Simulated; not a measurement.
Saddle point of CH₈BNO, singlet (BNH₄ ([BH2][NH2]) + CH₄O ([CH3][OH]) → CH₅BO ([BH2][O][CH3]) + NH₃ (still joined by a long B–N bond); bonds formed: B1–O6, N2–H5; bonds broken: H5–O6; bonds weakened to dative contacts: B1–N2), PBE0-D4/def2-TZVP structure:

| atom | x (Å) | y (Å) | z (Å) |
| --- | --- | --- | --- |
| B1 | -0.9467 | -0.3682 | 0.2651 |
| N2 | 0.0447 | -1.2720 | 1.0704 |
| H3 | -1.1418 | -0.7628 | -0.8591 |
| H4 | -1.9076 | -0.0057 | 0.8906 |
| H5 | 0.6536 | -0.1061 | 0.7638 |
| O6 | 0.1396 | 0.8059 | 0.2346 |
| C7 | 0.6480 | 1.2307 | -1.0127 |
| H8 | -0.1766 | -1.4512 | 2.0390 |
| H9 | 0.3569 | -2.1234 | 0.6280 |
| H10 | 1.5004 | 1.8914 | -0.8424 |
| H11 | 0.9578 | 0.3802 | -1.6298 |
| H12 | -0.1284 | 1.7811 | -1.5473 |

Energies are electronic, without zero-point energy. Barriers and step energies count from the start structure reached by relaxing down the imaginary mode; all methods use the PBE0-D4 structures, on which another method's saddle can fall below an end. Basis: def2-TZVPP, with def2-QZVPP for the basis limit; cores frozen in the correlated methods. B3LYP uses VWN-RPA correlation. Extrapolation: Hartree–Fock as exp(−7.88 √X), correlation as X^−2.97.

```json
{"method": "SPW92", "barrier (kJ/mol)": "4.6", "step energy (kJ/mol)": "-62.8"}
{"method": "PBE-D4", "barrier (kJ/mol)": "44.7", "step energy (kJ/mol)": "-35.4"}
{"method": "BLYP-D4", "barrier (kJ/mol)": "66.4", "step energy (kJ/mol)": "-21.2"}
{"method": "r2SCAN-D4", "barrier (kJ/mol)": "51.0", "step energy (kJ/mol)": "-40.0"}
{"method": "B97M-V", "barrier (kJ/mol)": "68.8", "step energy (kJ/mol)": "-37.8"}
{"method": "PBE0-D4", "barrier (kJ/mol)": "?", "step energy (kJ/mol)": "-40.9"}
{"method": "B3LYP-D4", "barrier (kJ/mol)": "69.7", "step energy (kJ/mol)": "-27.0"}
{"method": "r2SCAN0-D4", "barrier (kJ/mol)": "55.6", "step energy (kJ/mol)": "-43.3"}
{"method": "BHLYP-D4", "barrier (kJ/mol)": "79.7", "step energy (kJ/mol)": "-32.1"}
{"method": "CAM-B3LYP-D4", "barrier (kJ/mol)": "65.0", "step energy (kJ/mol)": "-32.6"}
{"method": "wB97X-V", "barrier (kJ/mol)": "61.7", "step energy (kJ/mol)": "-36.4"}
{"method": "wB97M-V", "barrier (kJ/mol)": "62.4", "step energy (kJ/mol)": "-34.4"}
{"method": "B2PLYP", "barrier (kJ/mol)": "?", "step energy (kJ/mol)": "-29.2"}
{"method": "PBE-QIDH", "barrier (kJ/mol)": "54.1", "step energy (kJ/mol)": "-45.0"}
{"method": "RPA on PBE", "barrier (kJ/mol)": "64.6", "step energy (kJ/mol)": "-31.4"}
{"method": "HF", "barrier (kJ/mol)": "?", "step energy (kJ/mol)": "-17.1"}
{"method": "MP2", "barrier (kJ/mol)": "54.0", "step energy (kJ/mol)": "-40.2"}
{"method": "CCSD", "barrier (kJ/mol)": "71.9", "step energy (kJ/mol)": "-34.5"}
{"method": "CCSD(T)", "barrier (kJ/mol)": "63.3", "step energy (kJ/mol)": "-36.0"}
```

(1) Fill in the withheld barriers. (Judge from chemistry; the value comes from the calculation.)

No T1 diagnostic of these runs exceeds 0.012.

Results:

(1) By the calculation: PBE0-D4 51.5; HF 123.3; B2PLYP 69.2 kJ/mol. Each is the energy of the saddle less that of the start structure, by the same method.

For comparison, the barrier by CCSD(T) at an estimated basis limit (MP2 extrapolated from triple and quadruple zeta, plus CCSD(T) − MP2 in triple zeta) is 65.0 kJ/mol.

The step is the kind of ligand exchange by which a precursor binds to a hydroxyl group, or is hydrolysed, in atomic layer deposition of oxides.

Labels in which every atom is bracketed show which atoms are joined, not bond orders.

For scale, one of the runs: CCSD(T)/def2-TZVPP, 236 basis functions, launched by `dft run in.yaml --threads 4 --pin off --events-out ev --progress --plain --max-ram 9574MiB`. Hardware: 4 CPU threads of an Intel Xeon, shared host. Wall time 2.1 min; peak host memory 4.6 GiB.
